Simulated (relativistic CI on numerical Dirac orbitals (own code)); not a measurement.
Radial parameters of Cm LV

Computed by Dirac-Coulomb-Breit CI, separate exchange-only KLI orbitals for each configuration, QED by a radiative potential, unscaled Slater integrals (own radial code, finite nucleus).

Slater integrals F^k, G^k are unscaled and averaged over j, outside the closed core [Ar] 3d10; ζ comes from projecting the Hamiltonian with its Breit term on Σ l·s of the shell.

- 4s²4p⁶4d⁶: F^2(4d,4d) = 339990, F^4(4d,4d) = 231610, ζ(4d) = 228600 cm⁻¹; <r>(4d) = 0.2928, <r^2>(4d) = 0.09822 (bohr units).
- 4s²4p⁶4d⁵4f: F^2(4d,4d) = 339810, F^4(4d,4d) = 231480, ζ(4d) = 228380, F^2(4d,4f) = 343990, F^4(4d,4f) = 222820, G^1(4d,4f) = 333740, G^3(4d,4f) = 235890, G^5(4d,4f) = 175100, ζ(4f) = 48494 cm⁻¹; <r>(4d) = 0.293, <r^2>(4d) = 0.09834, <r>(4f) = 0.2688, <r^2>(4f) = 0.08153 (bohr units).
- 4s²4p⁵4d⁷: ζ(4p) = 1.9492e+06, F^2(4d,4d) = 339930, F^4(4d,4d) = 231560, F^2(4p,4d) = 339690, G^1(4p,4d) = 417650, G^3(4p,4d) = 267840, ζ(4d) = 228030 cm⁻¹; <r>(4p) = 0.2919, <r^2>(4p) = 0.0969, <r>(4d) = 0.2929, <r^2>(4d) = 0.09825 (bohr units).

Give the Racah parameters of the d shell in 4s²4p⁶4d⁶.

B = F²/49 − 5F⁴/441 = 4313 cm⁻¹ and C = 35F⁴/441 = 18381 cm⁻¹.

Averages of the first 10 configurations, taken without configuration mixing, which lowers the lowest level and can move excited configurations by several eV; other configurations of the list can lie among them:

| Configuration | Parity | States | Average energy above the lowest level (eV) |
| --- | --- | --- | --- |
| 4s²4p⁶4d⁶ | even | 210 | 119.5 |
| 4s²4p⁶4d⁵4f | odd | 3528 | 462.6 |
| 4s²4p⁵4d⁷ | odd | 720 | 551.7 |
| 4s²4p⁴4d⁸ | even | 675 | 988.4 |
| 4s4p⁶4d⁷ | even | 240 | 975.2 |
| 4s4p⁶4d⁶4f | odd | 5880 | 1315.0 |
| 4p⁶4d⁸ | even | 45 | 1837.5 |
| 4s4p⁵4d⁸ | odd | 540 | 1405.2 |
| 4s²4p⁶4d⁵5s | even | 504 | 1082.3 |
| 4s²4p⁶4d⁵5d | even | 2520 | 1461.5 |

The calculation behind this took 2.9 s of wall time on one thread (processor not recorded).
